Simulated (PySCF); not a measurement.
In(H)3(MeCN) (C2H6InN), SMILES C(C)#N.[InH3] (of its parts, which are bonded in the computed structure), neutral, multiplicity 1.

Coordinates come from a PBE-D3(BJ)/def2-SVP optimisation. The structure was generated by enumeration; whether it is a known compound was not checked. The def2 effective core potentials stand for the cores of In; spin–orbit coupling is left out.

Computed with PySCF 2.14.0 with PBE-D3(BJ)/def2-SVP.

Frequencies are harmonic and unscaled.

A small imaginary wavenumber (i) marks a very flat motion, where grid noise or a shallow saddle decides the sign.

Modes within 1.5 cm⁻¹ of each other (mostly degenerate sets) share a row, with their intensities summed.

Computed normal modes with their intensities:
```tsv
mode	ν (cm⁻¹)	IR (km/mol)	moving atoms (share of kinetic energy)
1	11i	0.0	H 100 %
2–3	59	5.5	N 56 %, C 23 %, H 20 %
4	157	10.7	C 44 %, In 26 %, N 24 %
5–6	342	13.0	H 70 %, C 28 %
7–8	402	13.1	H 42 %, C 29 %, N 28 %
9–10	581	271.9	H 99 %
11	604	255.2	H 98 %
12	955	1.4	C 52 %, N 29 %, H 19 %
13–14	995	12.4	H 65 %, C 34 %
15	1330	2.1	H 76 %, C 23 %
16–17	1383	28.5	H 97 %
18–19	1696	640.5	H 99 %
20	1702	21.6	H 100 %
21	2337	26.6	C 62 %, N 38 %
22	2988	0.1	H 97 %
23–24	3087	4.5	H 90 %, C 10 %
```
